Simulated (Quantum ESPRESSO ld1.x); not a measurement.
The actinium ion Ac3+, configuration [Hg] 6p5 5f1 (not the ground configuration). Calculated with ld1.x of Quantum ESPRESSO 7.5: Dirac Kohn-Sham, relativistic LDA (MacDonald-Vosko exchange, VWN5 correlation), spin-unpolarised, spherical densities, point nucleus; open shells are shared between the two j in proportion to 2j + 1. Some entries of the table are withheld. Estimate them.

| orbital | occ. | eigenvalue (hartree) | <r^2> (bohr^2) |
|---|---|---|---|
| 1s1/2 | 2 | -3898.7492 | 0.0002896 |
| 2s1/2 | 2 | -720.3200 | 0.004288 |
| 2p1/2 | 2 | -694.0500 | 0.002977 |
| 2p3/2 | 4 | -576.3770 | 0.004144 |
| 3s1/2 | 2 | -180.2781 | 0.02770 |
| 3p1/2 | 2 | -168.3377 | 0.02497 |
| 3p3/2 | 4 | -141.4321 | 0.03113 |
| 3d3/2 | 4 | -122.3037 | 0.02343 |
| 3d5/2 | 6 | -116.7194 | 0.02508 |
| 4s1/2 | 2 | -45.3314 | 0.1296 |
| 4p1/2 | 2 | -40.0046 | 0.1298 |
| 4p3/2 | 4 | -33.0981 | 0.1584 |
| 4d3/2 | 4 | -24.5363 | (1) |
| 4d5/2 | 6 | -23.2489 | (2) |
| 4f5/2 | 6 | -11.9725 | 0.1666 |
| 4f7/2 | 8 | -11.6468 | 0.1714 |
| 5s1/2 | 2 | -10.3271 | 0.5738 |
| 5p1/2 | 2 | (3) | 0.6309 |
| 5p3/2 | 4 | (4) | 0.7735 |
| 5d3/2 | 4 | -3.8278 | 1.020 |
| 5d5/2 | 6 | -3.6016 | 1.086 |
| 6s1/2 | 2 | -2.2584 | 2.852 |
| 6p1/2 | 1.66667 | -1.6955 | 3.579 |
| 6p3/2 | 3.33333 | -1.4404 | 4.461 |
| 6d3/2 | 0 | -0.7853 | 8.173 |
| 5f5/2 | 0.428571 | (5) | 3.564 |
| 6d5/2 | 0 | -0.7608 | 8.636 |
| 7s1/2 | 0 | -0.7504 | 13.31 |
| 5f7/2 | 0.571429 | (6) | 3.729 |
| 7p1/2 | 0 | -0.5950 | 17.40 |
| 7p3/2 | 0 | -0.5375 | 20.69 |
| 6f5/2 | 0 | -0.3120 | 32.60 |
| 6f7/2 | 0 | -0.3095 | 33.27 |

Answer. 
(1) 4d3/2 <r^2> (bohr^2): 0.1592
(2) 4d5/2 <r^2> (bohr^2): 0.1685
(3) 5p1/2 eigenvalue (hartree): -8.3160
(4) 5p3/2 eigenvalue (hartree): -6.7555
(5) 5f5/2 eigenvalue (hartree): -0.7658
(6) 5f7/2 eigenvalue (hartree): -0.7474

Timing: the run behind this needed 1.9 s of wall time on one thread (processor not recorded).
